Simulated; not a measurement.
The gradient vanishes at this geometry of [SbI3]+.

```xyz
4

Sb     0.0014    -0.0013     0.6904
I     -1.9531    -1.5634    -0.2283
I     -0.3780     2.4732    -0.2248
I      2.3297    -0.9085    -0.2374
```
Charge +1, spin multiplicity 2.

**Question.** Minimum or saddle, according to r2SCAN/def2-TZVP with def2 ECPs, unrestricted?

**Answer.** Minimum. Modes (cm⁻¹): 52, 52, 68, 172, 211, 211. No other multiplicity that converged ends lower. At this point <S²> = 0.76. Spin–orbit coupling is left out, which matters for heavy atoms.
